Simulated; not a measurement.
The vanadium ion V4+, configuration [Ar] 4d1 (not the ground configuration). Calculated with a radial shooting solver on a logarithmic mesh with Libxc functionals: non-relativistic Kohn-Sham, SCAN, spin-unpolarised, spherical densities, point nucleus; meta-GGA in the generalised Kohn-Sham scheme.

Unscreened Slater integrals over Kohn-Sham orbitals (cm^-1).

| integral | value |
|---|---|
| F0(4d,4d) | 65369 |
| F2(4d,4d) | 34636 |
| F4(4d,4d) | 23601 |
| F0(4d,3p) | 85734 |
| F2(4d,3p) | 17928 |
| G1(4d,3p) | 6228.8 |
| G3(4d,3p) | 5324.7 |
| F0(4d,3s) | 86113 |
| G2(4d,3s) | 5855.9 |
| F0(4d,2p) | 94466 |
| F2(4d,2p) | 8080.8 |
| G1(4d,2p) | 6328.2 |
| G3(4d,2p) | 3626.2 |
| F0(3p,3p) | 208540 |
| F2(3p,3p) | 105980 |
| F0(3p,3s) | 212110 |
| G1(3p,3s) | 141820 |
| F0(3p,2p) | 280910 |
| F2(3p,2p) | 57054 |
| G0(3p,2p) | 22538 |
| G2(3p,2p) | 23500 |
| F0(3s,3s) | 216010 |
| F0(3s,2p) | 285680 |
| G1(3s,2p) | 23984 |
| F0(2p,2p) | 730340 |
| F2(2p,2p) | 343530 |

Derived for the open shells (J is the average intra-shell exchange parameter used in DFT+U). 4d: Racah B = F2/49 - 5 F4/441 = 439.3 cm^-1, C = 35 F4/441 = 1873 cm^-1, C/B = 4.26, F4/F2 = 0.681, J = (F2 + F4)/14 = 4160 cm^-1.

Time and hardware: the calculation behind this needed 0.08 s (wall time) on one thread of Arm Neoverse V2. The host was shared with other jobs.
